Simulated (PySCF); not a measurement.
These 3 structures share the formula C6H14Ge. Method used: PySCF, PBE0-D3(BJ)/def2-SVP geometry optimisation, gas phase. Energies are electronic, without zero-point or thermal terms, for one conformer each. No frequencies were run at this level. Point groups hold within 0.08 Å.

Question: Order them by energy at this level, lowest first, and give relative energies in kcal/mol.
A. `[CH3:1][CH2:2][C@@H:3]1[CH2:4][CH2:5][Ge@@H:6]1[CH3:7]` with C1–C2–C3–C4 177°, C2–C3–C4–C5 -95°, C3–C4–C5–Ge6 -21°, C4–C5–Ge6–C7 133°, C2–C3–Ge6–C5 99°
B. `[CH3:1][CH:2]([CH3:3])[GeH:4]1[CH2:5][CH2:6][CH2:7]1` with C1–C2–Ge4–C5 164°, C2–Ge4–C5–C6 -131°, Ge4–C5–C6–C7 20°, C5–C6–C7–Ge4 -20°, C2–Ge4–C7–C6 133°
C. `[CH3:1][CH2:2][C@@H:3]1[CH2:4][CH2:5][Ge@H:6]1[CH3:7]` with C1–C2–C3–C4 -64°, C2–C3–C4–C5 -149°, C3–C4–C5–Ge6 22°, C4–C5–Ge6–C7 -135°, C2–C3–Ge6–C5 139°

Answer: C (0.0), A (0.2), B (3.2).

Neighbours under 2.5 kcal/mol apart (CC[C@@H]1C[CH2][Ge@H]1[CH3] and CC[C@@H]1C[CH2][Ge@@H]1[CH3]) can change places with a better method, another conformer or zero-point energy. CC[C@@H]1C[CH2][Ge@H]1[CH3] and CC[C@@H]1C[CH2][Ge@@H]1[CH3] are stereoisomers, 0.2 kcal/mol apart in the conformers taken.

| SMILES | E (Eh) | E rel (kcal/mol) | dipole (D) | point group | A, B, C (MHz) |
| --- | --- | --- | --- | --- | --- |
| CC[C@@H]1C[CH2][Ge@H]1[CH3] | -2313.08926 | 0.0 | 0.67 | C1 | 3297, 1101, 917.8 |
| CC[C@@H]1C[CH2][Ge@@H]1[CH3] | -2313.08888 | 0.2 | 0.57 | C1 | 2230, 1638, 1110 |
| C[CH](C)[GeH]1[CH2]C[CH2]1 | -2313.08413 | 3.2 | 0.69 | C1 | 3322, 1239, 1165 |

Q: How do the relative energies change in single points at PBE0/pcSseg-1 (no added dispersion term) on the same geometries?

A: 
| SMILES | PBE0-D3(BJ)/def2-SVP (kcal/mol) | PBE0/pcSseg-1 (kcal/mol) | shift |
| --- | --- | --- | --- |
| CC[C@@H]1C[CH2][Ge@H]1[CH3] | 0.0 | 0.0 | 0.0 |
| CC[C@@H]1C[CH2][Ge@@H]1[CH3] | 0.2 | 0.7 | +0.5 |
| C[CH](C)[GeH]1[CH2]C[CH2]1 | 3.2 | 3.6 | +0.4 |

Each column counts from its own lowest isomer. The order is unchanged; the largest shift is 0.5 kcal/mol.

Q: As an exercise, what shares would exp(−E/RT) give at 298.15 K from these electronic energies alone (no entropy, no degeneracies)?

A: RT = 0.592 kcal/mol: CC[C@@H]1C[CH2][Ge@H]1[CH3] 60.0 %, CC[C@@H]1C[CH2][Ge@@H]1[CH3] 39.8 %, C[CH](C)[GeH]1[CH2]C[CH2]1 0.3 %.

Wall time of the runs with 21 atoms in the input: PBE0/pcSseg-1 NMR shielding (3 runs), 40 to 90 s each; PBE0-D3(BJ)/def2-SVP geometry optimisation (3 runs), 2.6 to 4.2 min each. They ran on one thread of Arm Neoverse N1 or Arm Neoverse V1 (where recorded). This isn't a like-for-like benchmark. Some hosts were shared with other jobs, which can slow a run.
